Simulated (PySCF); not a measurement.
# The 21-electron isoelectronic series, spin-free X2C

Calculated with PySCF 2.14 from differences of total energies of unrestricted determinants, without spin-orbit coupling. Each ion has its own even-tempered basis scaled to its charge (17s13p7d4f3g for the first); frozen: [Ne]. Ionisation energies in eV.

| ion | configuration | UHF | LDA | PBE | PBE0 | r2SCAN | MP2 (outer shells) | NIST (with spin-orbit, Breit and QED) |
| --- | --- | --- | --- | --- | --- | --- | --- | --- |
| Ir⁵⁶⁺ | [Ar] 3d3 (4F) | 5571.3 | 5569.5 | 5569.8 | 5570.6 | 5572.4 | 5571.2 | 5609 ± 5 (t) |
| Pt⁵⁷⁺ | [Ar] 3d3 (4F) | 5759.3 | 5757.5 | 5757.9 | 5758.7 | 5760.5 | 5759.3 | 5800 ± 6 (t) |
| Au⁵⁸⁺ | [Ar] 3d3 (4F) | 5950.6 | 5948.7 | 5949.1 | 5949.9 | 5951.8 | 5950.6 | 5994 ± 6 (t) |
| Hg⁵⁹⁺ | [Ar] 3d3 (4F) | 6145.0 | 6143.0 | 6143.4 | 6144.2 | 6146.1 | 6145.0 | 6192 ± 7 (t) |
| Tl⁶⁰⁺ | [Ar] 3d3 (4F) | 6342.6 | 6340.6 | 6341.0 | 6341.8 | 6343.8 | 6342.6 | 6392 ± 10 (t) |
| Bi⁶²⁺ | [Ar] 3d3 (4F) | 6747.5 | 6745.3 | 6745.7 | 6746.6 | 6748.6 | 6747.5 | 6804 ± 15 (t) |
| Po⁶³⁺ | [Ar] 3d3 (4F) | 6954.5 | 6952.3 | 6952.7 | 6953.6 | 6955.7 | 6954.5 | 7015 ± 19 (t) |
| At⁶⁴⁺ | [Ar] 3d3 (4F) | 7165.0 | 7162.6 | 7163.1 | 7164.0 | 7166.1 | 7165.0 | 7230 ± 24 (t) |
| Rn⁶⁵⁺ | [Ar] 3d3 (4F) | 7378.6 | 7376.1 | 7376.7 | 7377.6 | 7379.7 | 7378.6 | 7450 ± 30 (t) |
| Fr⁶⁶⁺ | [Ar] 3d3 (4F) | 7595.4 | 7592.9 | 7593.4 | 7594.4 | 7596.5 | 7595.4 | 7670 ± 40 (t) |

Each ion has its own basis, so a series isn't perfectly smooth.

NIST values marked (s) are semi-empirical, (t) theoretical. Open shells are high-spin determinants of the terms that Hund's rules give; for the heavier ions, far from LS coupling, these are not the ground levels.

Spin-orbit coupling of the open shells is absent from the calculated values and included in NIST's; it grows fast with Z.
